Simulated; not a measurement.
Question: U+, 91 electrons, occupied as [Rn] 5f4 7p1 (not the ground configuration). Method: scalar-relativistic Kohn-Sham, PBEsol, spin-polarised, spherical densities, finite nucleus; open shells are filled with parallel spins first (spin-orbit coupling, left out, can overturn this in heavy ions); Fermi nuclear charge, rms radius 5.8571 fm; computed with a radial shooting solver on a logarithmic mesh with Libxc functionals. Some entries of the table are withheld. Estimate them.

| orbital | occ. | eigenvalue (eV) | r(max) (bohr) | <r> (bohr) |
|---|---|---|---|---|
| 1s up | 1 | -115885.7 | 0.008134 | 0.01366 |
| 1s down | 1 | -115885.7 | 0.008134 | 0.01366 |
| 2s up | 1 | -21673.61 | 0.04833 | 0.05735 |
| 2s down | 1 | -21673.60 | 0.04833 | 0.05735 |
| 2p up | 3 | -18023.95 | 0.04127 | 0.05341 |
| 2p down | 3 | -18023.94 | 0.04127 | 0.05341 |
| 3s up | 1 | -5474.617 | 0.1368 | 0.1479 |
| 3s down | 1 | -5474.309 | 0.1368 | 0.1479 |
| 3p up | 3 | -4460.796 | 0.1395 | 0.1521 |
| 3p down | 3 | -4460.477 | 0.1395 | 0.1521 |
| 3d up | 5 | -3577.196 | 0.1140 | 0.1384 |
| 3d down | 5 | -3576.947 | 0.1140 | 0.1384 |
| 4s up | 1 | -1396.732 | 0.3046 | 0.3204 |
| 4s down | 1 | -1396.516 | 0.3046 | 0.3204 |
| 4p up | 3 | -1065.299 | 0.3254 | 0.3450 |
| 4p down | 3 | -1065.113 | 0.3255 | 0.3450 |
| 4d up | 5 | -730.5844 | 0.3285 | 0.3581 |
| 4d down | 5 | -730.3814 | 0.3286 | 0.3581 |
| 4f up | 7 | -375.7187 | 0.2854 | 0.3547 |
| 4f down | 7 | -375.4093 | 0.2854 | 0.3546 |
| 5s up | 1 | -313.0364 | 0.6335 | 0.6680 |
| 5s down | 1 | -311.9812 | 0.6330 | 0.6670 |
| 5p up | 3 | -210.7192 | 0.7042 | 0.7527 |
| 5p down | 3 | -209.3029 | 0.7033 | 0.7511 |
| 5d up | 5 | -102.9324 | 0.7982 | 0.8873 |
| 5d down | 5 | -101.0967 | 0.7962 | 0.8847 |
| 6s up | 1 | -53.2948 | 1.356 | (1) |
| 6s down | 1 | -51.1432 | 1.358 | (2) |
| 6p up | 3 | -29.2024 | (3) | 1.835 |
| 6p down | 3 | -27.4155 | (4) | 1.852 |
| 5f up | 4 | -8.6018 | 1.080 | 1.552 |
| 5f down | 0 | -6.6063 | 1.077 | 1.603 |
| 7p up | 1 | -6.0644 | 4.592 | 5.062 |

Answer: 
(1) 6s up <r> (bohr): 1.483
(2) 6s down <r> (bohr): 1.490
(3) 6p up r(max) (bohr): 1.627
(4) 6p down r(max) (bohr): 1.636

Cost: the calculation behind this took 0.37 s of wall time on one thread (processor not recorded).
